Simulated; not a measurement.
Es LXXXVII, 13 electrons, occupied as [Ne] 3s2 3p1.

All-electron calculation, non-relativistic Kohn-Sham, LDA (Slater exchange, Perdew-Wang correlation), spin-unpolarised, spherical densities, point nucleus; relativity is left out, which matters for an element this heavy. Program: a radial shooting solver on a logarithmic mesh with Libxc functionals.

Energy parts (Ry):
total: -40196.0074
kinetic: 40193.0388
electron-nucleus: -82612.0879
Hartree: 2568.3461
exchange-correlation: -345.3044

Orbitals (lengths in bohr, moments of r in powers of bohr; r(max) is where P^2 peaks):
orbital  occ.  eigenvalue (Ry)   r(max)
1s          2        -9220.172  0.01014
2s          2        -2106.443  0.05440
2p          6        -2069.827  0.04201
3s          2        -894.4070   0.1399
3p          1        -880.7649   0.1300
3d          0        -860.5098  0.09940
4s          0        -491.3742   0.2685

The highest occupied level is 3p at -11983.4 eV. The density falls to 0.001 e/bohr^3 at r = 0.42 bohr.

Run time: the calculation behind this took 0.05 s (wall time) on one thread (processor not recorded).
